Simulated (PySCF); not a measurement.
Species: C2H5BBrP.
SMILES: `C=CB(P)Br`

Torsions of this conformer, `[CH2:1]=[CH:2][B:3]([PH2:4])[Br:5]`: C1–C2–B3–P4 179°, H–P4–B3–C2 -143°, H–P4–B3–C2 -43°.

The closed-shell ground state was solved at several levels (PySCF, density fitting, gas phase). Geometry: PBE0-D3(BJ)/def2-SVP, one conformer, isolated molecule. The calculation is non-relativistic and has no spin–orbit coupling, an omission that weighs most on bromine.

| level | basis functions | total energy (Eh) | HOMO (eV) | LUMO (eV) | gap (eV) | dipole (D) |
| --- | --- | --- | --- | --- | --- | --- |
| CAM-B3LYP/def2-SVPD | 165 | -3019.1720 | -8.63 | -1.22 | 7.41 | 1.76 |
| PBE0/pcSseg-1 | 141 | -3018.7314 | -7.39 | -2.27 | 5.12 | 1.84 |

(1) Estimate the row for PBE0/pcSseg-2, a basis of 284 functions; the other rows only guide the guess.

(2) Over all these levels, which gives the widest orbital gap and which the narrowest?

(3) How far do the dipole and the HOMO energy spread over the levels?

## Answers

(1) Total energy -3019.1313 Eh, HOMO -7.39 eV, LUMO -2.31 eV, gap 5.08 eV, dipole 1.77 D.

(2) CAM-B3LYP/def2-SVPD (range-separated hybrid) has the widest, 7.41 eV, and PBE0/pcSseg-2 (global hybrid, 25 % exact exchange) the narrowest, 5.08 eV. Functional and basis both differ between the two, so the spread mixes both effects.

(3) The dipole runs from 1.76 to 1.84 D (mean 1.79 D) and the HOMO from -8.63 to -7.39 eV.

Wall times with 10 atoms in the input: PBE0/pcSseg-1 NMR shielding, 13 s; PBE0/pcSseg-2 NMR shielding, 36 s; TDDFT CAM-B3LYP/def2-SVPD, 2.5 min. They ran on one thread (processor not recorded). This isn't a like-for-like benchmark.
